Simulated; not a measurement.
Charge is removed step by step from the 6d3/2 level of neutral thorium, starting from [Rn] 6d(3/2: 2, 5/2: 0) 7s2. Calculated with a radial shooting solver on a logarithmic mesh with Libxc functionals: Dirac Kohn-Sham, PBE, spin-unpolarised, spherical densities, finite nucleus; Fermi nuclear charge, rms radius 5.7848 fm.

removed (e),E - E(0) (eV),eigenvalue (eV),E minus straight line (eV)
0,0.000,-3.263,0.000
0.1,0.356,-3.859,-0.288
0.2,0.772,-4.470,-0.515
0.3,1.250,-5.094,-0.680
0.4,1.792,-5.733,-0.782
0.5,2.397,-6.383,-0.820
0.6,3.069,-7.047,-0.792
0.7,3.807,-7.722,-0.697
0.8,4.613,-8.408,-0.534
0.9,5.489,-9.105,-0.302
1,6.435,-9.813,0.000

Removing the whole electron costs 6.435 eV by Delta-SCF, against 3.263 eV from minus the eigenvalue at the starting occupation. Slater's transition state (half an electron removed) gives 6.383 eV. Integrating minus the eigenvalue over the occupation (Janak's theorem) gives 6.435 eV. The mean slope of the eigenvalue, de/dn, is 6.55 eV per electron. Ionisation energy of Th in the NIST Atomic Spectra Database: 6.307 eV (measured).

Beside tabulated values, note that spin-unpolarised runs miss the spin-polarisation part of the exchange energy of open shells.

Time and hardware: 11 timed runs behind this took 0.25 to 0.27 s of wall time each (median 0.26 s), on one thread (processor not recorded).
